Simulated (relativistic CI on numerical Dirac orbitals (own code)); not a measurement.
Radial Dirac CI calculation of Np³⁰⁺.

Command:

```sh
python run_levels.py task.json out
```

Input:

```
atom Np  Z=93  charge=30  electrons=63
nucleus A=237  rms_radius_fm=5.7436
hamiltonian dirac-coulomb  breit=on  qed=on  c_scale=1
orbitals kli  potential=per-configuration
slater_scale 1
correlation none
mixing on
grid step=0.02 r_max=6.5
scf mixing=0.4 start=green max_iterations=150 tolerance=1e-10 node_fill=0.05
configurations
  [Kr] 4d10 4f14 5s2 5p
  [Kr] 4d10 4f14 5s 5p2
  [Kr] 4d10 4f14 5s2 5d
  [Kr] 4d10 4f14 5p3
  [Kr] 4d10 4f14 5s 5p 5d
end
```

Output:

```
SCF 1: [Kr] 4d10 4f14 5s2 5p
 iter      energy (Ha)   residual   last orbital (Ha)
    1    -27975.918090   8.75e+00    -58.85884
    2    -28341.810172   4.37e+00    -45.67507
    3    -28447.553456   5.71e-01    -35.00425
    4    -28450.405546   4.16e-01    -35.29391
    5    -28451.265622   3.87e-02    -34.29110
    6    -28451.269991   4.34e-03    -34.24057
    7    -28451.271140   1.25e-03    -34.23338
    8    -28451.271379   9.38e-05    -34.23474
    9    -28451.271402   1.63e-05    -34.23486
   10    -28451.271399   2.04e-07    -34.23483
   11    -28451.271400   2.22e-08    -34.23483
   12    -28451.271400   4.35e-10    -34.23483
   13    -28451.271400   5.37e-11    -34.23483
SCF 2: [Kr] 4d10 4f14 5s 5p2
 iter      energy (Ha)   residual   last orbital (Ha)
    1    -27971.396788   8.75e+00    -58.85884
    2    -28337.419780   4.37e+00    -45.63362
    3    -28443.223871   5.68e-01    -34.93534
    4    -28446.031416   4.12e-01    -35.23040
    5    -28446.876661   3.77e-02    -34.23492
    6    -28446.881405   4.04e-03    -34.18607
    7    -28446.882437   1.20e-03    -34.17862
    8    -28446.882648   6.68e-05    -34.17997
    9    -28446.882664   1.66e-05    -34.18005
   10    -28446.882662   1.82e-07    -34.18003
   11    -28446.882662   2.03e-08    -34.18003
   12    -28446.882662   1.57e-10    -34.18003
   13    -28446.882662   3.64e-11    -34.18003
SCF 3: [Kr] 4d10 4f14 5s2 5d
 iter      energy (Ha)   residual   last orbital (Ha)
    1    -27969.584541   8.77e+00    -53.71975
    2    -28336.331045   4.38e+00    -40.48261
      ... 24 steps not shown
SCF 5: [Kr] 4d10 4f14 5s 5p 5d
 iter      energy (Ha)   residual   last orbital (Ha)
    1    -27965.214282   8.76e+00    -53.71975
    2    -28332.054405   4.37e+00    -40.49638
    3    -28437.938430   5.68e-01    -30.26967
    4    -28440.731844   4.10e-01    -30.57415
    5    -28441.566633   3.65e-02    -29.65697
    6    -28441.571230   3.82e-03    -29.61271
    7    -28441.572207   1.19e-03    -29.60545
    8    -28441.572405   5.66e-05    -29.60671
    9    -28441.572419   1.76e-05    -29.60678
   10    -28441.572417   2.03e-07    -29.60675
   11    -28441.572417   2.26e-08    -29.60675
   12    -28441.572417   1.96e-10    -29.60675
   13    -28441.572417   3.91e-11    -29.60675
orbital energies (Ha): 4p3/2 -68.6402  4d3/2 -59.1833  4d5/2 -57.4708  4f5/2 -45.0685  4f7/2 -44.6041  5s -39.6194  5p1/2 -37.0964  5p3/2 -34.2348
configuration averages (Ha): Dirac-Coulomb, Breit, QED
  5s2 5p                      -28451.271399   38.784557   27.566661
  5s 5p2                      -28446.882662   38.787853   27.538355
  5s2 5d                      -28445.852334   38.758932   27.561269
  5p3                         -28442.229407   38.791142   27.509944
  5s 5p 5d                    -28441.572417   38.762261   27.532948
levels: no., configuration, term, J, E (cm-1), weight
   1 5s2 5p                 2P*  1/2              0.0  1.00
   2 5s 5p2                 4P   1/2         559355.4  0.56
   3 5s2 5p                 2P*  3/2         613839.7  0.99
   4 5s 5p2                 4P   3/2        1097708.7  0.91
   5 5s 5p2                 2D   5/2        1147345.3  0.58
   6 5s 5p2                 2D   3/2        1214839.9  0.63
   7 5s 5p2                 2P   1/2        1227447.3  0.70
   8 5s2 5d                 2D   3/2        1541747.9  0.95
   9 5s2 5d                 2D   5/2        1635466.5  0.84
  10 5s 5p2                 4P   5/2        1762268.9  0.46
  11 5p3                    2P*  3/2        1769153.5  0.44
  12 5s 5p2                 2S   1/2        1839824.5  0.69
  13 5s 5p2                 2P   3/2        1861168.2  0.63
  14 5s 5p 5d               4F*  3/2        1976166.0  0.79
lowest total energy -28386.837089 Ha
end: converged
```

Against the reference input this run has: SCF tolerance 1e-10, grid step 0.02. The reference run ends at -28386.837349 Ha with Breit and QED terms.

Run time about 0.28 s of CPU on one thread of Neoverse-V1 (shared host).
